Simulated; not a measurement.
Abridged output of a molecular run:

```
Functional definition: HF
1404 factors; integrals over basis functions are off by at most 1.1e-3 eV
mean field evaluation 1: about -117462.3361 eV, gradient 3.8e1 eV
mean field evaluation 2: about -117462.6236 eV, gradient 3.8e1 eV
mean field evaluation 4: about -117465.4778 eV, gradient 4.3e0 eV
mean field evaluation 8: about -117465.5334 eV, gradient 6.6e-1 eV
mean field -117465.53451573 eV, -4316.7787724542 hartree, gradient 1.9e-6 eV, S^2 0.000000; 0 other end points of the search recorded, 0 dependent functions left out
20 core orbitals not correlated: weight in the atoms' cores, before any rotation towards them, 1.000 or more for the frozen orbitals, at most 0.000 for the correlated occupied ones
reference -117465.53451573 eV, -4316.7787724542 hartree; 21, 21 occupied and 175, 175 virtual orbitals, 1404 factors
second order -32.99649429 eV of doubles, -0.00000000 eV of singles
cycle   1  -31.06139088 eV  change     1.9e0 eV  update   1.4e-1
cycle   2  -31.93701966 eV  change   -8.8e-1 eV  update   5.4e-2
cycle   3  -32.12866285 eV  change   -1.9e-1 eV  update   2.4e-2
cycle   4  -32.09561744 eV  change    3.3e-2 eV  update   7.7e-3
cycle   5  -32.08609567 eV  change    9.5e-3 eV  update   3.2e-3
cycle   6  -32.08859855 eV  change   -2.5e-3 eV  update   1.1e-3
cycle   7  -32.08880593 eV  change   -2.1e-4 eV  update   3.7e-4
cycle   8  -32.08832460 eV  change    4.8e-4 eV  update   1.2e-4
cycle   9  -32.08833903 eV  change   -1.4e-5 eV  update   3.9e-5
cycle  10  -32.08842109 eV  change   -8.2e-5 eV  update   1.7e-5
cycle  11  -32.08838126 eV  change    4.0e-5 eV  update   7.4e-6
perturbative correction -1.09402046 eV, -0.0402045102 hartree
Total energy: -117498.71691745 eV, -4317.9982032255 hartree
```

Its atoms:

Cartesian coordinates in Å:
```
F -0.5099 -0.1614 3.3432
Zn -0.3969 -0.0747 1.6001
C -0.3104 0.0207 -0.3165
Se 1.5533 0.0239 -0.8931
H -0.8230 -0.8420 -0.7419
H -0.7985 0.9354 -0.6529
H 1.2854 0.0981 -2.3388
```

Task: Which basis set was used?
A. def2-SVPD
B. def2-TZVPPD
C. cc-pV(D+d)Z
D. def2-TZVPP

Result: D. It gives 216 functions.

Task: Write the keys of the input that set method, charge and spin (a neutral closed shell needs none for the last two).

Result: 
```yaml
correlation: {method: ccsd_t, frozen_orbitals: {C: 1, F: 1, H: 0, Se: 9, Zn: 9}}
```
